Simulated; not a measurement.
Reactions of C2H5BrSn, SMILES `C=[CH][SnH2][Br]`.

Program: an electronic-structure code. Geometries: PBE0-D4/def2-TZVP. ΔE: electronic, gas phase. CCSD(T)/CBS adds triple-zeta CCSD(T) − MP2 to the extrapolated MP2 energy (def2 sets, frozen cores). Functionals use def2-TZVPP. def2 core potentials past Kr. For Br, Sn outer-core shells are correlated without core-valence functions, which leaves a few kJ/mol of doubt a bond. Scalar relativity is left out up to krypton. One conformer a species, not always the lowest.

| reaction | CCSD(T)/def2-SVP (kcal/mol) | PBE0-D4 (kcal/mol) | MP2/CBS(def2) (kcal/mol) | PBE-D4 (kcal/mol) |
| --- | --- | --- | --- | --- |
| `C=[CH][SnH2][Br]` + `FC=C(F)F` → `[F][SnH2][Br]` + `C=C/C(F)=C\F` | -33.2 | -33.4 | -35.7 | -34.4 |
| `C=[CH][SnH2][Br]` + `Cl[SiH2]Br` → `[Cl][SnH2][Br]` + `C=C[SiH2]Br` | -4.1 | -3.6 | -1.5 | -3.5 |
| `C=[CH][SnH2][Br]` + `COC(C)Cl` → `C[O][SnH2][Br]` + `C=CC(C)Cl` | -11.0 | -11.4 | -14.0 | -11.5 |
| `C=[CH][SnH2][Br]` + `NCOC=O` → `[NH2][SnH2][Br]` + `C=CCOC=O` | -3.7 | -5.3 | -6.5 | -5.3 |

(1) Give the CCSD(T)/CBS values in the same order. (Best estimate.)

Largest T1 diagnostic: 0.015, for `NCOC=O`.

Results:

(1) Computed: -34.6, -2.4, -13.0, -6.3 kcal/mol.

Wall-clock times of runs on species here (5 to 12 atoms): PBE-D4/def2-TZVPP single point (13 runs), 1.2 to 4.4 s each; PBE0-D4/def2-TZVP vibrational analysis (13 runs), 38 s to 2.9 min each. They ran on 2 to 4 threads of various AMD EPYC, Arm Neoverse and Intel Xeon processors (where recorded). Some hosts were shared, so the times are rough. The program was a development build.
